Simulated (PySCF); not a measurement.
**Simulated absorption spectrum**

Species: C5H5FNPS.
Bonds: C1–S2, S2–C3, C3–C4 (aromatic), C4–C5 (aromatic), C5–P6 (aromatic), P6–C7 (aromatic), C7–F8, C7–N9 (aromatic), C3–N9 (aromatic). Hydrogens: H10, H11, H12 on C1; H13 on C4; H14 on C5.

Computed, not measured: TDDFT B3LYP/def2-SVPD, vertical, gas phase, core orbitals frozen in the response (PySCF). One conformer (not necessarily the lowest) at the GFN2-xTB geometry, without solvent, vibrations or thermal averaging. Torsions of this conformer, `[CH3:1][S:2][c:3]1[cH:4][cH:5][p:6][c:7]([F:8])[n:9]1`: C1–S2–C3–C4 180°.

Computed states:

```
state  E (eV)       f
   S1    4.02   0.214
   S2    4.25   0.177
   S3    4.44  0.0074
   S4    4.90  0.0000
   S5    5.32  0.0002
   S6    5.42  0.0018
   S7    5.74  0.0005
   S8    5.78  0.0058
```

Broadening: Gaussians 0.5 eV wide at half height, area fixed by f = 4.319×10⁻⁹ ∫ε dν̃. The width is an assumption, not a result. The curve ends short of the highest state used, and states not computed would add to its high-energy end.

(1) What does the envelope look like, and where are its maxima?

(2) Coming from long wavelengths, where does ε first pass 100 L mol⁻¹ cm⁻¹?

(3) On this curve, what absorbance would a 10⁻⁵ mol/L sample give at 254 nm over a 1 cm path?

## Answers

(1) 
```json
{"E (eV)": "3.27", "ε (L mol⁻¹ cm⁻¹)": "23"}
{"E (eV)": "3.30", "ε (L mol⁻¹ cm⁻¹)": "37"}
{"E (eV)": "3.34", "ε (L mol⁻¹ cm⁻¹)": "69"}
{"E (eV)": "3.37", "ε (L mol⁻¹ cm⁻¹)": "108"}
{"E (eV)": "3.41", "ε (L mol⁻¹ cm⁻¹)": "190"}
{"E (eV)": "3.44", "ε (L mol⁻¹ cm⁻¹)": "283"}
{"E (eV)": "3.48", "ε (L mol⁻¹ cm⁻¹)": "467"}
{"E (eV)": "3.51", "ε (L mol⁻¹ cm⁻¹)": "665"}
{"E (eV)": "3.55", "ε (L mol⁻¹ cm⁻¹)": "1035"}
{"E (eV)": "3.58", "ε (L mol⁻¹ cm⁻¹)": "1410"}
{"E (eV)": "3.62", "ε (L mol⁻¹ cm⁻¹)": "2067"}
{"E (eV)": "3.65", "ε (L mol⁻¹ cm⁻¹)": "2695"}
{"E (eV)": "3.69", "ε (L mol⁻¹ cm⁻¹)": "3730"}
{"E (eV)": "3.72", "ε (L mol⁻¹ cm⁻¹)": "4658"}
{"E (eV)": "3.76", "ε (L mol⁻¹ cm⁻¹)": "6093"}
{"E (eV)": "3.79", "ε (L mol⁻¹ cm⁻¹)": "7300"}
{"E (eV)": "3.83", "ε (L mol⁻¹ cm⁻¹)": "9041"}
{"E (eV)": "3.86", "ε (L mol⁻¹ cm⁻¹)": "10407"}
{"E (eV)": "3.90", "ε (L mol⁻¹ cm⁻¹)": "12236"}
{"E (eV)": "3.93", "ε (L mol⁻¹ cm⁻¹)": "13557"}
{"E (eV)": "3.97", "ε (L mol⁻¹ cm⁻¹)": "15171"}
{"E (eV)": "4.00", "ε (L mol⁻¹ cm⁻¹)": "16215"}
{"E (eV)": "4.04", "ε (L mol⁻¹ cm⁻¹)": "17317"}
{"E (eV)": "4.07", "ε (L mol⁻¹ cm⁻¹)": "17888"}
{"E (eV)": "4.11", "ε (L mol⁻¹ cm⁻¹)": "18276"}
{"E (eV)": "4.14", "ε (L mol⁻¹ cm⁻¹)": "18276"}
{"E (eV)": "4.17", "ε (L mol⁻¹ cm⁻¹)": "18028"}
{"E (eV)": "4.21", "ε (L mol⁻¹ cm⁻¹)": "17334"}
{"E (eV)": "4.24", "ε (L mol⁻¹ cm⁻¹)": "16567"}
{"E (eV)": "4.28", "ε (L mol⁻¹ cm⁻¹)": "15271"}
{"E (eV)": "4.31", "ε (L mol⁻¹ cm⁻¹)": "14136"}
{"E (eV)": "4.35", "ε (L mol⁻¹ cm⁻¹)": "12477"}
{"E (eV)": "4.38", "ε (L mol⁻¹ cm⁻¹)": "11174"}
{"E (eV)": "4.42", "ε (L mol⁻¹ cm⁻¹)": "9428"}
{"E (eV)": "4.45", "ε (L mol⁻¹ cm⁻¹)": "8156"}
{"E (eV)": "4.49", "ε (L mol⁻¹ cm⁻¹)": "6564"}
{"E (eV)": "4.52", "ε (L mol⁻¹ cm⁻¹)": "5477"}
{"E (eV)": "4.56", "ε (L mol⁻¹ cm⁻¹)": "4197"}
{"E (eV)": "4.59", "ε (L mol⁻¹ cm⁻¹)": "3374"}
{"E (eV)": "4.63", "ε (L mol⁻¹ cm⁻¹)": "2458"}
{"E (eV)": "4.66", "ε (L mol⁻¹ cm⁻¹)": "1902"}
{"E (eV)": "4.70", "ε (L mol⁻¹ cm⁻¹)": "1317"}
{"E (eV)": "4.73", "ε (L mol⁻¹ cm⁻¹)": "980"}
{"E (eV)": "4.77", "ε (L mol⁻¹ cm⁻¹)": "645"}
{"E (eV)": "4.80", "ε (L mol⁻¹ cm⁻¹)": "463"}
{"E (eV)": "4.84", "ε (L mol⁻¹ cm⁻¹)": "292"}
{"E (eV)": "4.87", "ε (L mol⁻¹ cm⁻¹)": "204"}
{"E (eV)": "4.91", "ε (L mol⁻¹ cm⁻¹)": "126"}
{"E (eV)": "4.94", "ε (L mol⁻¹ cm⁻¹)": "89"}
{"E (eV)": "4.98", "ε (L mol⁻¹ cm⁻¹)": "60"}
{"E (eV)": "5.01", "ε (L mol⁻¹ cm⁻¹)": "49"}
{"E (eV)": "5.04", "ε (L mol⁻¹ cm⁻¹)": "44"}
{"E (eV)": "5.08", "ε (L mol⁻¹ cm⁻¹)": "45"}
{"E (eV)": "5.11", "ε (L mol⁻¹ cm⁻¹)": "50"}
{"E (eV)": "5.15", "ε (L mol⁻¹ cm⁻¹)": "60"}
{"E (eV)": "5.18", "ε (L mol⁻¹ cm⁻¹)": "70"}
```

Maxima: 301 nm (4.12 eV), ε about 18000, made up of S1 (56%) and S2 (43%) (ε in L mol⁻¹ cm⁻¹; maxima over ε = 5, shares over 10%). At its high-energy end, 5.18 eV, the curve is still rising (ε about 70, from S5 and S6).

(2) At about 368 nm (3.37 eV), 0.65 eV below S1.

(3) 254 nm is 4.881 eV, where ε is about 180 L mol⁻¹ cm⁻¹, so A = ε c l ≈ 0.0018 (Beer–Lambert, with the gas-phase spectrum and the assumed width).

The TDDFT B3LYP/def2-SVPD run behind this (14 atoms in its input) needed 53 s on one thread of Intel Xeon Platinum 8488C, with a peak memory of 1 GiB. The host was shared with other jobs, which can slow a run.
